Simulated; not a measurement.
Calculated with an electronic-structure code (gas phase, PBE0-D4/def2-TZVP geometries, no zero-point term in ΔE). CBS: MP2 limit from def2 TZ/QZ plus the TZ coupled-cluster correction, frozen cores. This one scheme is used for every species. DFT in def2-TZVPP. B3LYP here is the variant with VWN-RPA as its local correlation; programs differ in this. HSE06 is defined as in plane-wave codes. Each species was taken in one conformer, which may not be the lowest.

Consider the ligand exchange at a B–S bond: `BSC` + `CCO` → `BOCC` + CH₃SH.

```tsv
level	ΔE (kJ/mol)	difference from CCSD(T)/CBS
PBE-D4	-34.8	9.3
revPBE-D4	-33.8	10.3
BLYP-D4	-46.0	-1.9
r2SCAN-D4	-39.2	4.9
B97M-V	-41.3	2.8
B3LYP-D4	-47.7	-3.6
r2SCANh-D4	-39.8	4.3
r2SCAN0-D4	-40.8	3.3
HSE06-D4	-37.4	6.7
CAM-B3LYP-D4	-52.9	-8.8
ωB97X-V	-46.6	-2.5
ωB97M-V	-46.5	-2.4
B2PLYP	-47.7	-3.6
PBE-QIDH	-41.0	3.1
PBE	-35.1	9.0
revPBE	-34.3	9.8
BLYP	-47.0	-2.9
r2SCAN	-39.1	5.0
B3LYP	-48.4	-4.3
r2SCANh	-39.8	4.3
r2SCAN0	-40.7	3.4
HSE06	-37.6	6.5
BHLYP	-52.4	-8.3
CAM-B3LYP	-53.2	-9.1
LC-ωPBE	-45.0	-0.9
HF/def2-SVP	-64.5	-20.4
MP2/def2-SVP	-56.0	-11.9
CCSD/def2-SVP	-58.3	-14.2
CCSD(T)/def2-SVP	-56.6	-12.5
HF/def2-TZVPP	-59.8	-15.7
MP2/def2-TZVPP	-43.6	0.5
SCS-MP2/def2-TZVPP	-48.6	-4.5
CCSD/def2-TZVPP	-48.5	-4.4
CCSD(T)/def2-TZVPP	-45.7	-1.6
HF/def2-QZVPP	-61.2	-17.1
MP2/def2-QZVPP	-43.1	1.0
SCS-MP2/def2-QZVPP	-48.2	-4.1
HF/CBS(def2)	-61.4	-17.3
MP2/CBS(def2)	-42.0	2.1
CCSD/CBS(def2)	-46.9	-2.8
CCSD(T)/CBS	-44.1	0
```

Question: What do rigid-rotor, harmonic-oscillator terms from PBE0-D4/def2-TZVP frequencies (298.15 K, 1 bar) make of the CCSD(T)/CBS value? (Best estimate.)

Answer: Computed: ΔZPE = -3.9 kJ/mol, ΔH = -48.1 kJ/mol, ΔS = -4 J/(mol·K), ΔG = -46.9 kJ/mol.

Largest T1 diagnostic among the species: 0.014.

In def2-TZVPP, CCSD(T) changes the Hartree–Fock value by +14.1 kJ/mol (the triples alone add +2.8 kJ/mol) and MP2 changes it by +16.2 kJ/mol. Leaving LDA and LC-ωPBE aside and taking each functional with its dispersion term where it has one, the values spread over 19.2 kJ/mol, from CAM-B3LYP-D4 to revPBE-D4. LDA lies −3.1 kJ/mol from PBE without D4. At CCSD(T), def2-SVP lies −12.5 kJ/mol from the extrapolated value and def2-TZVPP −1.6 kJ/mol.

CCSD(T)/CBS has its own doubt, a few kJ/mol and more with outer-core shells, so smaller differences from it don't rank the levels.

Wall-clock times of runs on species here (6 to 11 atoms): LC-wPBE/def2-TZVPP single point (2 runs), 0.4 to 1.6 s each on 4 threads; PBE-D4/def2-TZVPP single point (4 runs), 0.4 to 2.1 s each on 2 to 4 threads; B3LYP-D4/def2-TZVPP single point (4 runs), 0.5 to 2.6 s each on 2 to 4 threads; wB97X-V/def2-TZVPP single point (4 runs), 0.9 to 5.5 s each on 2 to 4 threads; PBE0-D4/def2-TZVP relaxation (4 runs), 2.7 to 19 s each on 2 to 4 threads; PBE0-D4/def2-TZVP vibrational analysis (4 runs), 7.5 to 76 s each on 2 to 4 threads. They ran on Arm Neoverse V1 or Intel Xeon 6975P-C (where recorded). Some hosts were shared, so the times are rough. The program was a development build.
